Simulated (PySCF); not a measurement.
PySCF input file for Ga(NMe2)2 (C4H12GaN2), SMILES [Ga+]([N](C)C)[N](C)C, charge +1, KT2/pcSseg-1. The structure is a stationary point at PBE-D3(BJ)/def2-SVP. The spin state was assumed, not searched. The isomer is the one that the SMILES or the coordinates give; other isomers of the formula were not compared. Other conformers were not sampled.

```python
import numpy as np
from pyscf import gto, scf, dft
from pyscf.prop.nmr import rks as nmr

mol = gto.M(
    atom='''
    Ga    0.00000000    0.00000000   -0.00000000
    N     0.00000000   -0.00000000    1.76831344
    C    -0.87762432    0.87762432    2.55171871
    C     0.87762432   -0.87762432    2.55171871
    H    -1.54641031    0.27081641    3.19908613
    H    -0.27081641    1.54641031    3.19908612
    H    -1.51015293    1.51015292    1.89902249
    H     1.54641031   -0.27081641    3.19908612
    H     0.27081641   -1.54641031    3.19908612
    H     1.51015293   -1.51015292    1.89902249
    N    -0.00000000    0.00000000   -1.76831344
    C    -0.87762431   -0.87762432   -2.55171871
    C     0.87762431    0.87762431   -2.55171871
    H    -1.54641031   -0.27081642   -3.19908612
    H    -0.27081640   -1.54641032   -3.19908613
    H    -1.51015292   -1.51015293   -1.89902249
    H     1.54641031    0.27081642   -3.19908612
    H     0.27081641    1.54641032   -3.19908612
    H     1.51015293    1.51015293   -1.89902249
    ''',
    basis='pcSseg-1',
    charge=1,
    spin=0,
    max_memory=1600,
    verbose=3,
)
mf = dft.RKS(mol, xc='kt2').density_fit(auxbasis='def2-universal-jkfit')
mf.grids.level = 3
mf.conv_tol = 1e-10
mf.max_cycle = 100
mf.kernel()
n = nmr.NMR(mf)
n.verbose = 2
n.max_cycle_cphf = 60
sigma = n.kernel()
print('atom   isotropic/ppm   span/ppm')
for i, s in enumerate(sigma):
    w = np.linalg.eigvalsh((s + s.T) / 2)
    print(f'{mol.atom_symbol(i):2s}{i + 1:3d} {w.mean():14.3f} {w[2] - w[0]:11.3f}')
```

Program output:

```
converged SCF energy = -2206.19716362389
atom   isotropic/ppm   span/ppm
Ga  1       1467.013     676.273
N   2        164.648     121.583
C   3        132.118      69.199
C   4        132.118      69.199
H   5         27.437      10.650
H   6         27.437      10.650
H   7         27.628      11.327
H   8         27.437      10.650
H   9         27.437      10.650
H  10         27.628      11.327
N  11        164.647     121.583
C  12        132.118      69.199
C  13        132.118      69.199
H  14         27.437      10.650
H  15         27.437      10.650
H  16         27.628      11.327
H  17         27.437      10.650
H  18         27.437      10.650
H  19         27.628      11.327
```

The run converged.

Cost: very roughly 2.1 core-minutes.
